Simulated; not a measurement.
Question: All-electron calculation, scalar-relativistic Kohn-Sham, LDA (Slater exchange, Perdew-Wang correlation), spin-polarised, spherical densities, finite nucleus; open shells are filled with parallel spins first (spin-orbit coupling, left out, can overturn this in heavy ions); Fermi nuclear charge, rms radius of each element as measured or else 0.836 A^(1/3) + 0.57 fm. Program: a radial shooting solver on a logarithmic mesh with Libxc functionals. Response by self-consistent Sternheimer equations with the Hartree and adiabatic LDA kernel, the relativistic mass of each level held fixed and spin-orbit coupling left out. For heavy and open-shell atoms this level of theory can miss by tens of per cent. Rank Ra, Fm+, W+, Cf+, N2+, Xe+, Sm (NIST ground configurations) by static dipole polarisability, largest first.

Answer: Ra 218.4, Sm 174.4, Cf+ 49.11, Fm+ 45.16, W+ 33.44, Xe+ 18.20, N2+ 2.575 bohr^3.

Timing: 7 timed runs behind this needed 0.18 to 2.8 s of wall time each (median 1.5 s), on one thread (processor not recorded).
